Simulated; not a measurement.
Q: The mean radii <r> (bohr) of the occupied orbitals of an atom or ion are listed with their occupations. All-electron calculation, scalar-relativistic Kohn-Sham, PBE, spin-polarised, spherical densities, finite nucleus; Fermi nuclear charge, rms radius of each element as measured or else 0.836 A^(1/3) + 0.57 fm. Program: a radial shooting solver on a logarithmic mesh with Libxc functionals.

| orbital | occ. | <r> |
|---|---|---|
| 1s down | 1 | 0.01280 |
| 1s up | 1 | 0.01280 |
| 2s up | 1 | 0.05371 |
| 2s down | 1 | 0.05371 |
| 2p up | 3 | 0.05065 |
| 2p down | 3 | 0.05065 |
| 3s up | 1 | 0.1387 |
| 3s down | 1 | 0.1387 |
| 3p up | 3 | 0.1439 |
| 3p down | 3 | 0.1439 |
| 3d up | 5 | 0.1312 |
| 3d down | 5 | 0.1312 |
| 4s up | 1 | 0.2989 |
| 4s down | 1 | 0.2989 |
| 4p up | 3 | 0.3237 |
| 4p down | 3 | 0.3237 |
| 4d up | 5 | 0.3351 |
| 4d down | 5 | 0.3350 |
| 4f up | 7 | 0.3274 |
| 4f down | 7 | 0.3273 |
| 5s up | 1 | 0.6134 |
| 5s down | 1 | 0.6121 |
| 5p up | 3 | 0.6914 |
| 5p down | 3 | 0.6896 |
| 5d up | 5 | 0.7997 |
| 5d down | 5 | 0.7977 |
| 6s up | 1 | 1.306 |
| 6s down | 1 | 1.313 |
| 6p up | 3 | 1.572 |
| 6p down | 3 | 1.587 |
| 5f up | 5 | 1.111 |
| 6d up | 1 | 2.128 |

Name the element and its charge. Open shells, if any, are filled with parallel spins first.

A: Z = 96, curium, charge +4: Cm4+ in [Rn] 5f5 6d1. The 1s radius gives Z: for a bare nucleus <r> = (2 gamma + 1)/(2Z) with gamma = sqrt(1 - (Z/c)^2), 0.01264 bohr for Z = 96, and screening makes it slightly larger (0.01280 here). The occupations add up to 92, and the charge is Z minus that.

The run behind this took 0.36 s (wall time) on one thread (processor not recorded).
